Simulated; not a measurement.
CdMe(CN) (C₂H₃CdN), relaxed as a singlet with RKS PBE-D4/def2-SVP, starting from the GFN2-xTB geometry. Force threshold 0.02 eV/Å.

In the def2 sets Cd takes a core potential; there is no spin–orbit coupling.

Start:

```xyz
7

Cd    0.1007    0.6051   -0.1177
C    -0.1385   -1.5280    0.2359
H     0.6538   -2.1063   -0.2348
H    -1.0881   -1.8829   -0.1625
H    -0.1224   -1.7498    1.3022
C     0.2494    2.7646   -0.4253
N     0.3452    3.8973   -0.5979
```

```
step  energy (eV)  largest force component (eV/Å)  SCF passes
   1   -8168.9540                           4.278          27
   2   -8169.1115                           0.263          29
   3   -8169.1145                           0.074          30
   4   -8169.1146                           0.010          30
```

Force components are those of the run's own axes.

End:

Cartesian coordinates in Å:
```
Cd 0.0543 0.5908 -0.0913
C -0.1374 -1.4753 0.2297
H 0.6906 -2.0186 -0.2661
H -1.0994 -1.8360 -0.1837
H -0.1100 -1.6955 1.3146
C 0.2456 2.6392 -0.4104
N 0.3563 3.7955 -0.5928
```

By distances, no bond broke or formed. The bond that changes most is Cd1–C6, from 2.19 to 2.08 Å (atoms count from 1).

No frequencies were taken in this run, so the end may be a saddle point.

It took 3.6 s on 4 threads of Arm Neoverse V2 on a shared host.
